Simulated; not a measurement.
Results of a calculation; reference values are marked as such.
Correlation energies from several functionals, in hartree. Species: No66+ [Kr]; Rg [Rn] 5f14 6d10 7s1; Yb [Xe] 4f14 6s2. Code: a radial shooting solver on a logarithmic mesh with Libxc functionals. Model: non-relativistic Kohn-Sham, exchange-only PBE, spin-polarised, spherical densities, point nucleus. Every spin shell is full or empty, so the densities are truly spherical. Functionals are evaluated on that one density, not self-consistently.

functional    No66+       Rg       Yb
PW92        -4.7845  -12.083  -7.1069
VWN5        -4.7987  -12.129  -7.1365
PZ          -4.8033  -12.100  -7.1106
Wigner      -2.0073  -6.0190  -3.7639
Chachiyo    -4.7595  -11.964  -7.0250
PBE         -2.1557  -7.3451  -4.1241
LYP         -2.0609  -6.1957  -3.7344
P86         -2.8898  -8.2077  -4.6506
PW91        -2.4810  -7.8445  -4.4320
TPSS        -2.1604  -7.3385  -4.1247
revTPSS     -2.1736  -7.3891  -4.1649
r2SCAN      -2.1973  -7.3972  -4.2137
B95         -3.2552  -9.1850  -5.1126
Tao-Mo      -2.0887  -7.2171  -4.0253

Time and hardware: 3 timed runs behind this needed 0.24 to 0.53 s of wall time each, on one thread (processor not recorded).
